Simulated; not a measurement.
Values are calculated unless marked as measured or tabulated.
Species: N+. Configuration: [He] 2s2 2p2.

Code: a radial shooting solver on a logarithmic mesh with Libxc functionals. Model: scalar-relativistic Kohn-Sham, PBE, spin-unpolarised, spherical densities, point nucleus.

Energy parts (hartree):
part                      energy
total                  -53.95357
kinetic                 53.86923
electron-nucleus      -123.89758
Hartree                 22.26086
exchange-correlation    -6.18608

Orbitals (lengths in bohr, moments of r in powers of bohr; r(max) is where P^2 peaks):
orbital,occ.,eigenvalue (hartree),<r^2>,<r^4>,<r>,r(max)
1s,2,-14.76144,0.07133,0.01339,0.2296,0.1482
2s,2,-1.19296,1.854,6.435,1.245,0.9880
2p,2,-0.76028,2.063,9.569,1.276,0.9181

The highest occupied level is 2p at -20.688 eV. The density falls to 0.001 e/bohr^3 at r = 3.02 bohr. For comparison, the ionisation energy in NIST's Atomic Spectra Database is 29.601 eV (semi-empirical). In exact Kohn-Sham theory the highest level is minus the ionisation energy, but local and semilocal functionals leave it too shallow, through self-interaction and a potential that decays too fast; potentials with the right tail come closer. Summed over all electrons, <r^2> = 7.977 bohr^2, which gives a Langevin (diamagnetic) susceptibility term of -6.32 x 10^-6 cm^3/mol.

Beside tabulated values, note that spin-unpolarised runs miss the spin-polarisation part of the exchange energy of open shells.

Cost: the run behind this took 0.04 s on one thread (processor not recorded).
